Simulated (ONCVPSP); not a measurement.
**B: ONCV pseudisation with PBE, scalar-relativistic reference atom.**

ONCVPSP 4.0.1 input, shortened (lines: element, Z, core and valence counts, functional; n l f; lmax; l rc ep ncon nbas qcut; lloc lpopt rc5 dvloc0; l nproj debl; icmod fcfact rcfact), PBE, scalar-relativistic:

```
  B 5.00    1    2        4      upf
    1    0    2.00
    2    0    2.00
    2    1    0.75
    2
    0    1.30    0.00    4    7    4.90
    1    3.85    0.00    5    9    4.50
    2    3.80    0.05    4    9    2.20
    4    5    1.30   -1.00
    0    2    3.70
    1    2    4.00
    2    2    2.10
    2    0.65    0.65
```

All-electron outer shells of the reference configuration (PBE, scalar-relativistic, ld1.x):

```
shell  level (eV)  outermost node (bohr)  outermost maximum (bohr)
   1s     -183.33                      –                      0.21
   2s      -11.69                   0.46                      1.50
   2p       -5.74                      –                      1.53
```

Calculated quality:

```
Cutoffs needed             : 12 Ha and 45 Ha (the cutoffs (Ha) at which the residual kinetic energy of the hardest occupied pseudo-wave falls to 1 and 0.1 mHa per electron) The cutoffs count occupied waves only; projector 2 of the d channel, the hardest unoccupied one, needs 33 Ha at the loose tolerance.
Ghost test                 : no bound ghost flagged; GHOST(+) flagged for d at 223.7 eV
Largest excitation error   : +346 meV (all-electron minus pseudo) for 2s1 2p0, out of 4 test configurations
rms error of d²Exc/dni dnj : 2.03 mHa without and 2.19 mHa with the model core
```

Generation and tests took about 4 s on one core of a shared server CPU.
